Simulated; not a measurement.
The gradient vanishes at this geometry of SbFCl (point group Cs).

```xyz
3

Sb     0.1681     0.0000    -0.9343
F      1.5374     0.0000     0.4411
Cl    -1.7055     0.0000     0.4930
```
Charge 0, spin multiplicity 2.

### Question
Is this stationary point a minimum or a saddle point for PBE-D3(BJ)/def2-TZVP with def2 ECPs, unrestricted? Give the evidence from the Hessian.

### Answer
Minimum. Vibrational wavenumbers (cm⁻¹): 154, 358, 582. The finite-difference Hessian keeps the D3 coordination weights fixed. At this point <S²> = 0.75. Spin–orbit coupling is left out, which matters for heavy atoms.
